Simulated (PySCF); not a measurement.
Constitutional and geometric isomers with formula H6O2Si3. All species are isolated molecules in the gas phase. One relaxed conformer stands for each flexible species; it need not be the lowest. Strings in code marks are SMILES.

The HOMO–LUMO gap from two functionals at the same geometries (B3LYP-D3(BJ)/def2-TZVP), both in PySCF: PBE-D3(BJ)/def2-TZVP and ωB97X-D3(BJ)/def2-TZVP. 

```json
[
 {"species": "`O1[SiH2]O[SiH2][SiH2]1`", "PBE-D3(BJ)/def2-TZVP (eV)": "5.16", "ωB97X-D3(BJ)/def2-TZVP (eV)": "11.53"},
 {"species": "`O=[SiH]O[SiH2][SiH3]` (O–Si–O–Si torsion 0°, Si–O–Si–Si torsion 0°)", "PBE-D3(BJ)/def2-TZVP (eV)": "4.86", "ωB97X-D3(BJ)/def2-TZVP (eV)": "11.62"},
 {"species": "`O=[SiH][Si@@H](O)[SiH3]` (O–Si–Si–Si torsion 119°, Si–Si–O–H torsion -2°)", "PBE-D3(BJ)/def2-TZVP (eV)": "3.07", "ωB97X-D3(BJ)/def2-TZVP (eV)": "9.50"},
 {"species": "`[SiH3][SiH2][Si](=O)O` (Si–Si–O–H torsion -178°, O–Si–Si–Si torsion -108°)", "PBE-D3(BJ)/def2-TZVP (eV)": "4.07", "ωB97X-D3(BJ)/def2-TZVP (eV)": "10.67"},
 {"species": "`O[SiH]1[SiH2]O[SiH2]1` (H–O–Si–Si torsion 44°)", "PBE-D3(BJ)/def2-TZVP (eV)": "3.95", "ωB97X-D3(BJ)/def2-TZVP (eV)": "10.07"},
 {"species": "`O[Si@@]1([SiH3])O[SiH2]1` (H–O–Si–Si torsion 178°)", "PBE-D3(BJ)/def2-TZVP (eV)": "3.82", "ωB97X-D3(BJ)/def2-TZVP (eV)": "9.93"},
 {"species": "`O=[Si]([SiH3])[SiH2]O` (Si–Si–Si–O torsion 1°, Si–Si–O–H torsion -179°)", "PBE-D3(BJ)/def2-TZVP (eV)": "2.61", "ωB97X-D3(BJ)/def2-TZVP (eV)": "8.97"},
 {"species": "`O[Si@@H]1O[SiH2][SiH2]1` (H–O–Si–Si torsion 179°)", "PBE-D3(BJ)/def2-TZVP (eV)": "4.79", "ωB97X-D3(BJ)/def2-TZVP (eV)": "10.94"},
 {"species": "`O[SiH](O)[SiH]=[SiH2]`", "PBE-D3(BJ)/def2-TZVP (eV)": "2.42", "ωB97X-D3(BJ)/def2-TZVP (eV)": "7.74"}
]
```

Over these rows, drawn at random from the members with no instability flagged (it was tested for open shells, ions and some series alone), PBE minus ωB97X-D3(BJ): mean -6.25 eV, from -6.76 eV to -5.31 eV.
